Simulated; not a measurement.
Removal energies from the actinium ion Ac12+, [Xe] 4f14 5d9, by Delta-SCF beside the eigenvalue of the level emptied. Calculated with a radial shooting solver on a logarithmic mesh with Libxc functionals: scalar-relativistic Kohn-Sham, PBEsol, spin-polarised, spherical densities, finite nucleus; Fermi nuclear charge, rms radius of each element as measured or else 0.836 A^(1/3) + 0.57 fm. Open shells are filled with parallel spins first.

removed from         final configuration  Delta-SCF (eV)  -eigenvalue (eV)
5d                         [Xe] 4f14 5d8          259.54            248.00
5p            [Kr] 4d10 4f14 5s2 5p5 5d9          359.38            346.60
5s            [Kr] 4d10 4f14 5s1 5p6 5d9          449.63            435.77
4f                         [Xe] 4f13 5d9          501.45            479.03

Timing: 5 timed runs behind this took 0.21 to 0.23 s of wall time each (median 0.22 s), on one thread (processor not recorded).
